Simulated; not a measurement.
Numerical settings for the francium ion Fr44+, [Kr] 4d7. Calculated with a radial shooting solver on a logarithmic mesh with Libxc functionals: Dirac Kohn-Sham, PBE, spin-unpolarised, spherical densities, point nucleus; open shells fill j = l - 1/2 first. The defaults (mesh step 0.008 in ln r, mesh end at 40 bohr or more with all orbitals vanishing there, Anderson mixing 0.5 over 9 steps, residual threshold near 1e-9 with the energy settled to 1e-9 hartree or 1e-11 of itself, here a cap of 59 iterations) give E = -23070.687 hartree and 4d5/2 at -2285.1 eV in 14 iterations. Run on one thread of a shared host, so times are rough (Arm Neoverse N1): 0.15 s of CPU time, 0.15 s wall, 14 iterations on 2476 mesh points. Changes against that run (0 stands for a change within the tolerance of the run):

| setting | iterations | converged | E (mhartree) | e(4d5/2) (meV) | CPU (s) |
|---|---|---|---|---|---|
| mesh step in ln r 0.03 | 14 | yes | +0.00861 | -0.00903 | 0.06 |
| mesh step in ln r 0.005 | 14 | yes | 0 | 0 | 0.23 |
| mesh step in ln r 0.02 | 14 | yes | +0.000824 | 0 | 0.07 |
| mesh end (bohr) 8 | 14 | yes | 0 | 0 | 0.15 |
| mesh end (bohr) 12 | 14 | yes | 0 | 0 | 0.15 |
| residual threshold 0.1 | 7 | yes | 0 | -17.6 | 0.1 |
| residual threshold 1e-13 | 20 | yes | 0 | 0 | 0.18 |
| mixing 0.05 | 18 | yes | 0 | 0 | 0.18 |
| linear mixing, mixing 0.05 | 59 | no | +138 | -3.51e+04 | 0.56 |
| linear mixing, mixing 0.2 | 59 | no | 0 | -0.784 | 0.48 |
| mixing history 2 | 19 | yes | 0 | 0 | 0.18 |
| iteration cap 8 | 8 | no | 0 | -1.89 | 0.08 |

No run marked as converged misses the energy by more than 1 mhartree. A mesh that ends early acts as a hard wall.
